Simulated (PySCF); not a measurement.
CH2AlNO (SMILES O=C=[N][AlH2]), singlet, at a GFN2-xTB geometry (such geometries of metal compounds can be far from the true shape); BLYP/6-31G, TDA (PySCF).

This input is right and runs as meant.

Here is a job for PySCF.
```python
from pyscf import gto, scf, dft, tdscf

mol = gto.M(
    atom='''
Al   -0.74414629   -1.47988252    0.47371477
H    -0.06779334   -2.36682938    1.52742583
H    -2.07655989   -1.89764237   -0.16235581
N     0.02782690    0.05533932   -0.01771428
C     0.54569867    1.08523005   -0.34738535
O     1.04365934    2.07552363   -0.66438125
''',
    basis='6-31g',
    verbose=4,
)

mf = dft.RKS(mol)
mf.xc = 'blyp'
mf.kernel()
td = mf.TDA()
td.nstates = 5
td.kernel()
td.analyze()
```

It converges to -411.62149 Eh.

Edit:
```diff
 td.nstates = 5
+td.analyze()
 td.kernel()
-td.analyze()
```

Task: Predict the outcome of the edited job.

Result: td.analyze() was called ahead of td.kernel(). The run stops with an error: `TypeError: unsupported operand type(s) for *: 'NoneType' and 'float'`.

Edit:
```diff
 td.nstates = 5
+td.max_cycle = 1
 td.kernel()
```

Task: Predict the outcome of the edited job.

Result: td.max_cycle is too small. The run doesn't converge: `TD-SCF states [0, 1, 2, 3, 4] not converged.`.

Edit:
```diff
 mf.xc = 'blyp'
+mf.max_cycle = 2
 mf.kernel()
```

Task: Predict the outcome of the edited job.

Result: The response ran on an unconverged SCF. The run doesn't converge: `WARN: Ground state SCF is not converged`.
